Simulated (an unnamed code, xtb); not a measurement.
## Two conformers of CH4FOSi

Structure a is `[CH2][Si@H](O)F`, a doublet and structure b is `[CH2][Si@H](O)F`, a doublet. Both are isolated molecules in the gas phase, relaxed with B3LYP-D3(BJ)/6-311G**.

a (Å):

```yaml
atoms:
  - { symbol: C, position_ang: [-0.5181, -0.0614, 1.1302] }
  - { symbol: F, position_ang: [2.0589, 1.0998, 0.7883] }
  - { symbol: O, position_ang: [1.1680, -0.6586, -1.0080] }
  - { symbol: Si, position_ang: [0.7442, 0.5901, -0.0220] }
  - { symbol: H, position_ang: [-0.7014, -1.1252, 1.2398] }
  - { symbol: H, position_ang: [-1.1187, 0.5836, 1.7634] }
  - { symbol: H, position_ang: [1.8356, -0.5227, -1.6833] }
  - { symbol: H, position_ang: [0.2857, 1.7796, -0.7725] }
```

b (Å):

| atom | x (Å) | y (Å) | z (Å) |
| --- | --- | --- | --- |
| C | -0.4864 | 1.3165 | 0.1236 |
| F | 2.2003 | 1.2333 | -0.5509 |
| O | 1.2116 | -0.9795 | 0.6095 |
| Si | 0.9078 | 0.2578 | -0.4347 |
| H | -0.4317 | 2.4007 | 0.1326 |
| H | 1.2671 | -0.7866 | 1.5484 |
| H | -1.4436 | 0.9023 | 0.4267 |
| H | 0.7055 | -0.3833 | -1.7445 |

Q: Estimate E(b) − E(a) at the level CCSD(T)/def2-SVP + ΔMP2/def2-TZVPP.

A: Too close to call at this level: CCSD(T)/def2-SVP + ΔMP2/def2-TZVPP gives E(b) − E(a) = −0.49 kJ/mol.

Level by level:

| level | geometry | E(b) − E(a) (kJ/mol) | departure from the last row (kJ/mol) | job, with rough time for the two |
| --- | --- | --- | --- | --- |
| B3LYP-D3(BJ)/6-311G** | B3LYP-D3(BJ)/6-311G** | −1.15 | −0.66 | optimisation, 5.8 min |
| HF/def2-SVP | B3LYP-D3(BJ)/6-311G** | +0.93 | +1.43 | part of the CCSD(T) run |
| MP2/def2-SVP | B3LYP-D3(BJ)/6-311G** | +0.18 | +0.67 | part of the CCSD(T) run |
| CCSD(T)/def2-SVP | B3LYP-D3(BJ)/6-311G** | −0.01 | +0.49 | single point |
| CCSD(T)/def2-SVP + ΔMP2/def2-TZVPP | B3LYP-D3(BJ)/6-311G** | −0.49 |  | single point, 81 s |

The largest departure from CCSD(T)/def2-SVP + ΔMP2/def2-TZVPP is that of HF/def2-SVP, 1.43 kJ/mol. Levels run at GFN2-xTB geometries aren't shown. The last row adds to CCSD(T) the change of the MP2 difference between the two basis sets, here −0.49 kJ/mol.

With harmonic frequencies from B3LYP-D3(BJ)/6-311G** (ideal gas, rigid rotor, one conformer each, 298.15 K, 1 atm): the zero-point term adds +0.47 kJ/mol; ΔH is −0.33 and ΔG +0.71 kJ/mol.

Open shells are spin-unrestricted. The correlated steps freeze 8 core orbitals. Programs: unnamed code; the last row on 2 threads of AMD EPYC (Zen 3) on a shared host.

Cost: 14 timed runs behind this (inputs of 8 atoms), on 2 threads of AMD EPYC (Zen 3). The machines were shared, so the times are rough. The unnamed code was a development build.
